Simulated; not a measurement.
# Molecular dynamics of C2H9AlSSi

Input file:

```yaml
crystal:
  periodic: [false, false, false]
  atoms:
    - { symbol: C, position_ang: [-2.369684, 0.177004, -1.207518] }
    - { symbol: Al, position_ang: [-0.84143, -0.959711, -0.944067] }
    - { symbol: Si, position_ang: [0.678255, -0.509661, 0.740318] }
    - { symbol: C, position_ang: [1.419795, 1.238357, 0.620849] }
    - { symbol: S, position_ang: [2.26439, -1.95727, 0.783612] }
    - { symbol: H, position_ang: [-2.375898, 0.607167, -2.225155] }
    - { symbol: H, position_ang: [-3.31086, -0.39411, -1.112858] }
    - { symbol: H, position_ang: [-2.431312, 1.020201, -0.499885] }
    - { symbol: H, position_ang: [-0.665743, -2.152762, -1.861854] }
    - { symbol: H, position_ang: [0.029539, -0.527068, 2.056698] }
    - { symbol: H, position_ang: [1.986372, 1.387292, -0.314247] }
    - { symbol: H, position_ang: [0.625102, 2.004457, 0.651924] }
    - { symbol: H, position_ang: [2.10777, 1.445801, 1.458591] }
    - { symbol: H, position_ang: [2.870806, -1.408898, 1.882493] }
basis:
  gaussian: { orbitals: STO-3G }
hamiltonian:
  xc: pbe
md:
  timestep: 1.0
  n_steps: 217
  ensemble: nvt_langevin
  temperature: 700.0
  initial_velocities: maxwell_boltzmann
  seed: 270794
  friction: 0.005
scf:
  lower_state_search: "off"
```

Launched with:

```bash
$ dft run input.yaml --threads 1 --pin off --max-ram 2048MiB --backend cpu --events-out ev --progress --plain --runs-dir out
```

It starts from a relaxed structure.

Output, in part (one step line in 4, the closing report, with atoms numbered from 0):

```
md step     0: t =     0.00 fs  T =   650.0 K  F+E_penalty+E_count = -27198.73898003 eV  E_kin = 1.176266 eV  (13 SCF iters)
md step     4: t =     4.00 fs  T =   342.0 K  F+E_penalty+E_count = -27198.09701284 eV  E_kin = 0.618903 eV  (17 SCF iters)
md step     8: t =     8.00 fs  T =   265.0 K  F+E_penalty+E_count = -27197.98264427 eV  E_kin = 0.479594 eV  (17 SCF iters)
md step    12: t =    12.00 fs  T =   422.9 K  F+E_penalty+E_count = -27198.19280360 eV  E_kin = 0.765231 eV  (17 SCF iters)
md step    16: t =    16.00 fs  T =   245.3 K  F+E_penalty+E_count = -27197.90188485 eV  E_kin = 0.443916 eV  (17 SCF iters)
md step    20: t =    20.00 fs  T =   480.2 K  F+E_penalty+E_count = -27198.31448618 eV  E_kin = 0.869030 eV  (17 SCF iters)
md step    24: t =    24.00 fs  T =   394.7 K  F+E_penalty+E_count = -27198.16419150 eV  E_kin = 0.714338 eV  (17 SCF iters)
md step    28: t =    28.00 fs  T =   343.1 K  F+E_penalty+E_count = -27198.08720304 eV  E_kin = 0.620811 eV  (17 SCF iters)
md step    32: t =    32.00 fs  T =   382.3 K  F+E_penalty+E_count = -27198.10638297 eV  E_kin = 0.691819 eV  (16 SCF iters)
md step    36: t =    36.00 fs  T =   331.1 K  F+E_penalty+E_count = -27197.97376413 eV  E_kin = 0.599152 eV  (17 SCF iters)
md step    40: t =    40.00 fs  T =   473.8 K  F+E_penalty+E_count = -27198.27077209 eV  E_kin = 0.857371 eV  (17 SCF iters)
md step    44: t =    44.00 fs  T =   473.0 K  F+E_penalty+E_count = -27198.13658458 eV  E_kin = 0.855906 eV  (16 SCF iters)
md step    48: t =    48.00 fs  T =   437.4 K  F+E_penalty+E_count = -27198.08711372 eV  E_kin = 0.791597 eV  (17 SCF iters)
md step    52: t =    52.00 fs  T =   507.8 K  F+E_penalty+E_count = -27198.15433642 eV  E_kin = 0.918854 eV  (17 SCF iters)
md step    56: t =    56.00 fs  T =   329.1 K  F+E_penalty+E_count = -27197.84819241 eV  E_kin = 0.595490 eV  (16 SCF iters)
md step    60: t =    60.00 fs  T =   550.9 K  F+E_penalty+E_count = -27198.09583931 eV  E_kin = 0.997011 eV  (17 SCF iters)
md step    64: t =    64.00 fs  T =   541.5 K  F+E_penalty+E_count = -27198.20632074 eV  E_kin = 0.979893 eV  (17 SCF iters)
md step    68: t =    68.00 fs  T =   477.1 K  F+E_penalty+E_count = -27198.01555519 eV  E_kin = 0.863412 eV  (16 SCF iters)
md step    72: t =    72.00 fs  T =   546.6 K  F+E_penalty+E_count = -27198.03594829 eV  E_kin = 0.989169 eV  (17 SCF iters)
md step    76: t =    76.00 fs  T =   477.0 K  F+E_penalty+E_count = -27197.93278369 eV  E_kin = 0.863160 eV  (17 SCF iters)
md step    80: t =    80.00 fs  T =   518.3 K  F+E_penalty+E_count = -27198.09720324 eV  E_kin = 0.937956 eV  (16 SCF iters)
md step    84: t =    84.00 fs  T =   632.8 K  F+E_penalty+E_count = -27198.24089257 eV  E_kin = 1.145191 eV  (17 SCF iters)
md step    88: t =    88.00 fs  T =   450.1 K  F+E_penalty+E_count = -27197.93433474 eV  E_kin = 0.814490 eV  (17 SCF iters)
md step    92: t =    92.00 fs  T =   548.4 K  F+E_penalty+E_count = -27198.14923052 eV  E_kin = 0.992455 eV  (17 SCF iters)
md step    96: t =    96.00 fs  T =   561.9 K  F+E_penalty+E_count = -27198.06076182 eV  E_kin = 1.016786 eV  (17 SCF iters)
md step   100: t =   100.00 fs  T =   530.3 K  F+E_penalty+E_count = -27198.08290823 eV  E_kin = 0.959732 eV  (17 SCF iters)
md step   104: t =   104.00 fs  T =   560.0 K  F+E_penalty+E_count = -27198.17613368 eV  E_kin = 1.013438 eV  (17 SCF iters)
md step   108: t =   108.00 fs  T =   421.7 K  F+E_penalty+E_count = -27197.82220273 eV  E_kin = 0.763190 eV  (17 SCF iters)
md step   112: t =   112.00 fs  T =   613.5 K  F+E_penalty+E_count = -27198.13270968 eV  E_kin = 1.110301 eV  (16 SCF iters)
md step   116: t =   116.00 fs  T =   557.1 K  F+E_penalty+E_count = -27198.01746993 eV  E_kin = 1.008215 eV  (17 SCF iters)
md step   120: t =   120.00 fs  T =   585.4 K  F+E_penalty+E_count = -27197.97752770 eV  E_kin = 1.059420 eV  (17 SCF iters)
md step   124: t =   124.00 fs  T =   646.6 K  F+E_penalty+E_count = -27198.05507935 eV  E_kin = 1.170148 eV  (16 SCF iters)
md step   128: t =   128.00 fs  T =   477.2 K  F+E_penalty+E_count = -27197.84031306 eV  E_kin = 0.863574 eV  (17 SCF iters)
md step   132: t =   132.00 fs  T =   697.8 K  F+E_penalty+E_count = -27198.22748253 eV  E_kin = 1.262800 eV  (17 SCF iters)
md step   136: t =   136.00 fs  T =   556.5 K  F+E_penalty+E_count = -27197.93158193 eV  E_kin = 1.007113 eV  (16 SCF iters)
md step   140: t =   140.00 fs  T =   445.7 K  F+E_penalty+E_count = -27197.71913684 eV  E_kin = 0.806587 eV  (17 SCF iters)
md step   144: t =   144.00 fs  T =   626.0 K  F+E_penalty+E_count = -27197.95976183 eV  E_kin = 1.132814 eV  (17 SCF iters)
md step   148: t =   148.00 fs  T =   452.8 K  F+E_penalty+E_count = -27197.66969402 eV  E_kin = 0.819396 eV  (16 SCF iters)
md step   152: t =   152.00 fs  T =   582.6 K  F+E_penalty+E_count = -27197.91783419 eV  E_kin = 1.054264 eV  (17 SCF iters)
md step   156: t =   156.00 fs  T =   559.5 K  F+E_penalty+E_count = -27197.86231386 eV  E_kin = 1.012533 eV  (17 SCF iters)
md step   160: t =   160.00 fs  T =   513.7 K  F+E_penalty+E_count = -27197.80894842 eV  E_kin = 0.929646 eV  (17 SCF iters)
md step   164: t =   164.00 fs  T =   721.0 K  F+E_penalty+E_count = -27198.08524667 eV  E_kin = 1.304738 eV  (17 SCF iters)
md step   168: t =   168.00 fs  T =   479.3 K  F+E_penalty+E_count = -27197.66944696 eV  E_kin = 0.867332 eV  (17 SCF iters)
md step   172: t =   172.00 fs  T =   460.5 K  F+E_penalty+E_count = -27197.66386873 eV  E_kin = 0.833369 eV  (17 SCF iters)
md step   176: t =   176.00 fs  T =   473.1 K  F+E_penalty+E_count = -27197.72793678 eV  E_kin = 0.856215 eV  (17 SCF iters)
md step   180: t =   180.00 fs  T =   609.4 K  F+E_penalty+E_count = -27197.92985633 eV  E_kin = 1.102860 eV  (17 SCF iters)
md step   184: t =   184.00 fs  T =   677.3 K  F+E_penalty+E_count = -27198.05666051 eV  E_kin = 1.225740 eV  (16 SCF iters)
md step   188: t =   188.00 fs  T =   577.5 K  F+E_penalty+E_count = -27197.79000979 eV  E_kin = 1.045043 eV  (17 SCF iters)
md step   192: t =   192.00 fs  T =   646.8 K  F+E_penalty+E_count = -27197.99270619 eV  E_kin = 1.170438 eV  (17 SCF iters)
md step   196: t =   196.00 fs  T =   468.6 K  F+E_penalty+E_count = -27197.59570855 eV  E_kin = 0.848054 eV  (16 SCF iters)
md step   200: t =   200.00 fs  T =   641.6 K  F+E_penalty+E_count = -27197.88976678 eV  E_kin = 1.161127 eV  (17 SCF iters)
md step   204: t =   204.00 fs  T =   744.1 K  F+E_penalty+E_count = -27198.14716313 eV  E_kin = 1.346522 eV  (17 SCF iters)
md step   208: t =   208.00 fs  T =   566.0 K  F+E_penalty+E_count = -27197.77379729 eV  E_kin = 1.024294 eV  (16 SCF iters)
md step   212: t =   212.00 fs  T =   637.0 K  F+E_penalty+E_count = -27197.73622435 eV  E_kin = 1.152730 eV  (17 SCF iters)
md step   216: t =   216.00 fs  T =   618.1 K  F+E_penalty+E_count = -27197.68162825 eV  E_kin = 1.118464 eV  (16 SCF iters)
md step   217: t =   217.00 fs  T =   623.8 K  F+E_penalty+E_count = -27197.68377753 eV  E_kin = 1.128806 eV  (16 SCF iters)
Total energy: -27197.68380558 eV, -999.4964446029 hartree
Atom 0 at    -2.481106    -0.763212    -1.434226 Å, force     0.341215    -3.353886    -2.896540 eV/Å
Atom 1 at    -0.682672    -0.384763    -1.482626 Å, force     1.150620    -0.309142     0.699355 eV/Å
Atom 2 at     0.467691    -0.624345     0.476863 Å, force     0.912032    -0.497622     0.313734 eV/Å
Atom 3 at     0.372854     0.911272     1.485331 Å, force    -3.279336     3.197154    -0.193950 eV/Å
Atom 4 at     2.518262    -1.186521     0.517964 Å, force     0.716686    -0.385308    -3.972459 eV/Å
Atom 5 at    -3.111174    -0.637577    -0.621818 Å, force    -1.603164     0.444838     2.446767 eV/Å
Atom 6 at    -2.886107    -0.259226    -2.292588 Å, force    -0.945983     0.730827    -0.748632 eV/Å
Atom 7 at    -2.573071    -1.890211    -1.769724 Å, force     0.199077     1.979549     0.869712 eV/Å
Atom 8 at    -0.187700    -0.176039    -2.855065 Å, force     0.603633     0.286338    -0.713932 eV/Å
Atom 9 at    -0.065653    -1.646887     1.322895 Å, force    -0.893270    -0.533670     0.405072 eV/Å
Atom 10 at     0.543084     1.821622     0.877186 Å, force     0.874251    -0.218474    -0.319294 eV/Å
Atom 11 at    -0.724128     1.204593     1.757348 Å, force     1.705026    -1.245089     0.315804 eV/Å
Atom 12 at     1.012178     1.036507     2.352888 Å, force     0.247217    -0.371382     0.721134 eV/Å
Atom 13 at     2.738963    -1.118593     1.781499 Å, force    -0.028004     0.275866     3.073229 eV/Å
Dipole moment:    -0.302434     0.179962    -0.108636 e Å
```

The run went to its last step. The mean temperature of the second half is 17 % below the set value. A run of 0.22 ps of so small a system gives no equilibrium averages. Limits of this set-up: minimal basis.

The same pairs are bonded in the first frame and the last. Pairs count as bonded within 1.25 times the sum of covalent radii (0.12 Å more for H–H).

Last frame:

```xyz
14
Properties=species:S:1:pos:R:3
C -2.481 -0.763 -1.434
Al -0.683 -0.385 -1.483
Si 0.468 -0.624 0.477
C 0.373 0.911 1.485
S 2.518 -1.187 0.518
H -3.111 -0.638 -0.622
H -2.886 -0.259 -2.293
H -2.573 -1.890 -1.770
H -0.188 -0.176 -2.855
H -0.066 -1.647 1.323
H 0.543 1.822 0.877
H -0.724 1.205 1.757
H 1.012 1.036 2.353
H 2.739 -1.119 1.782
```

Run time: 8.2 min on 1 thread of Arm Neoverse V1, with other jobs on the host, peak memory 0.085 GiB.
